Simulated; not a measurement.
Question: Predict a relaxed structure of Sm(SMe)3 (C3H9S3Sm), charge 0, sextet, at PBE-D4/def2-SVP.

Answer: 
```xyz
16

Sm   -1.162    0.403    0.890
S    -1.655    1.689   -1.398
C    -0.278    0.624   -1.985
H     0.239    0.029   -1.181
H     0.521    1.244   -2.440
H    -0.645   -0.099   -2.741
S    -2.594   -1.829    1.074
C    -0.950   -2.640    0.975
H    -0.080   -1.929    0.900
H    -0.900   -3.299    0.085
H    -0.764   -3.251    1.880
S     1.447    0.270    1.506
C     1.664    1.925    0.736
H     0.720    2.346    0.303
H     2.399    1.870   -0.093
H     2.039    2.647    1.488
```
The metal has 6 neighbours: S 2.67 Å, C 3.02 Å, S 2.66 Å, C 3.05 Å, S 2.68 Å, C 3.21 Å. This is one stationary point.

In the def2 sets Sm takes a core potential; there is no spin–orbit coupling. With an open 4f shell the SCF may have ended on a state above the lowest. The charge 0 sextet is spin-contaminated (final ⟨S²⟩ up to 9.18, 8.75 for a pure state).

Time and hardware: a run of the PBE-D4/def2-SVP relaxation behind this (16 atoms in its input) took 1.9 min of wall time on 4 threads of Arm Neoverse V2. The command was `dft run in.yaml --threads 4 --pin off --events-out ev --progress --plain --max-ram 6963MiB`. The host was shared, and the program was a development build.
